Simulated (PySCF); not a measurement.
# A series of derivatives of N=CC#CCN

Parent skeleton `[NH:1]=[CH:2][C:3]#[C:4][CH2:5][NH2:6]`; one hydrogen on atom 1 is replaced by X. Hydrogens on one atom are averaged.

Calculated, not measured (PySCF 2.14.0 with density-fitted response routines): geometry from GFN2-xTB, PBE0/pcSseg-1 with gauge-including orbitals. Averaged over atoms made equivalent by symmetry, fast rotation or ring inversion, no relativistic terms, one computed conformer, no solvent.

References, each an isolated molecule treated in the same way: ¹⁵N (σ = 267.73 ppm) vs NH3; TMS for ¹³C (σ = 186.93 ppm) and ¹H (σ = 31.72 ppm).

Problem. Give δ (ppm) for X = COCH3, tBu, allyl, C2H5, CHO, vinyl, iPr.

Solution. 
```tsv
X	SMILES	N1	C2	C3	C4	C5	N6	H(C2)	H(C5)
COCH3	CC(=O)/N=C/C#CCN	425.3	138.2	87.7	108.8	36.1	43.5	7.60	3.79
tBu	CC(C)(C)/N=C/C#CCN	439.7	147.2	90.0	104.9	36.5	46.0	8.00	3.74
allyl	C=CC/N=C/C#CCN	412.1	146.4	89.4	103.0	36.3	45.8	7.71	3.72
C2H5	CC/N=C\C#CCN	421.9	144.6	81.4	108.0	36.2	45.7	7.66	3.76
CHO	NCC#C/C=N\C=O	423.1	138.9	84.5	111.7	36.0	42.5	7.24	3.79
vinyl	C=C/N=C/C#CCN	403.3	146.4	90.6	110.2	36.7	45.4	7.53	3.81
iPr	CC(C)/N=C/C#CCN	432.1	143.5	89.3	101.7	36.3	45.5	7.80	3.72
```

Problem. Which position responds most, and to which substituents?

Solution. N1: from 403.3 ppm with vinyl to 439.7 ppm with tBu.

Experimental scales use liquid or dissolved standards, which lie at an offset from isolated NH3 (liquid NH3: subtract about 20 ppm). Unscaled 15N shifts of sp2 nitrogen come out 20 to 40 ppm too high even then.

Cost: 7 timed runs behind this (PBE0/pcSseg-1 NMR shielding; inputs of 14 to 24 atoms) took 21 to 53 s of wall time each (median 29 s), on one thread of Arm Neoverse V1. The hosts were shared with other jobs.
